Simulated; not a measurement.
Species: Rg0.5+. Configuration: [Rn] 5f14 7s(up 0.5, down 0.5) 6d(up 5, down 4.5) (fractional occupations, a model configuration). Calculated with a radial shooting solver on a logarithmic mesh with Libxc functionals: scalar-relativistic Kohn-Sham, r2SCAN, spin-polarised, spherical densities, finite nucleus; meta-GGA in the generalised Kohn-Sham scheme; Fermi nuclear charge, rms radius 6.05 fm (estimated from 0.836 A^(1/3) + 0.57 fm).

Radial electron density D(r) = 4 pi r^2 rho(r):

```
   r/bohr * D(r) (the largest magnitude, 231, reaches the edge; | marks zero)
0.0008416 |            *
0.0009797 |              *
 0.001141 |                *
 0.001338 |                   *
 0.001558 |                      *
 0.001829 |                         *
 0.002129 |                            *
 0.002498 |                               *
 0.002908 |                                  *
 0.003386 |                                     *
 0.003973 |                                       *
 0.004625 |                                        *
 0.005428 |                                         *
 0.006319 |                                        *
 0.007356 |                                       *
 0.008633 |                                     *
  0.01005 |                                   *
  0.01179 |                                  *
  0.01373 |                                  *
  0.01598 |                                    *
  0.01876 |                                         *
  0.02184 |                                              *
  0.02562 |                                                   *
  0.02983 |                                                      *
  0.03501 |                                                     *
  0.04075 |                                                  *
  0.04744 |                                             *
  0.05568 |                                           *
  0.06481 |                                             *
  0.07606 |                                                  *
  0.08855 |                                                      *
   0.1031 |                                                    *
    0.121 |                                             *
   0.1408 |                                      *
   0.1653 |                                    *
   0.1924 |                                        *
   0.2258 |                                         *
   0.2628 |                                    *
    0.306 |                         *
   0.3591 |                  *
    0.418 |                *
   0.4906 |                 *
   0.5711 |                *
   0.6648 |             *
   0.7802 |         *
   0.9083 |      *
    1.066 |     *
    1.241 |   *
    1.445 |  *
    1.695 | *
    1.973 |*
    2.316 |*
    2.696 |*
    3.164 *
    3.683 *
    4.288 *
    5.032 *
    5.858 *
    6.874 *
    8.003 *
```

D(r) has 5 maxima, at r = 0.00538, 0.0315, 0.0914, 0.217, 0.498 bohr, and minima at 0.0124, 0.0561, 0.156, 0.411 bohr, inside which lie 1.77, 10.53, 30.22, 62.72 electrons.

The run behind this needed 0.42 s (wall time) on one thread (processor not recorded).
